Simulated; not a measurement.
All-electron atom: U in [Rn] 5f3 6d1 7s2 (the NIST ground configuration). All-electron calculation, Dirac Kohn-Sham, Slater X-alpha with alpha = 0.925, spin-unpolarised, spherical densities, point nucleus; open shells are shared between the two j in proportion to 2j + 1. Program: a radial shooting solver on a logarithmic mesh with Libxc functionals.

Normalised radial functions P(r) = r R(r) (large component), r in bohr:

r           6d3/2    6d5/2
0.001949   0.0001   0.0000
0.00315    0.0003   0.0001
0.005091   0.0008   0.0004
0.008162   0.0023   0.0014
0.01319    0.0071   0.0050
0.02132    0.0207   0.0161
0.03445    0.0528   0.0442
0.05523    0.1052   0.0937
0.08926    0.1323   0.1266
0.1442     0.0201   0.0327
0.2313    -0.1726  -0.1557
0.3737    -0.0585  -0.0750
0.604      0.2759   0.2511
0.9761     0.0702   0.0999
1.565     -0.4791  -0.4253
2.529     -0.6273  -0.6143
4.087     -0.3769  -0.4025
6.552     -0.1165  -0.1393
10.59     -0.0136  -0.0193

6d3/2: eigenvalue -3.597 eV, 3 radial nodes at r = 0.151, 0.404, 1.04 bohr, <r> = 2.91 bohr, 90 % of the charge inside 4.53 bohr. 6d5/2: eigenvalue -3.002 eV, 3 radial nodes at r = 0.157, 0.417, 1.07 bohr, <r> = 3.09 bohr, 90 % of the charge inside 4.84 bohr.

Timing: the calculation behind this took 0.2 s of wall time on one thread (processor not recorded).
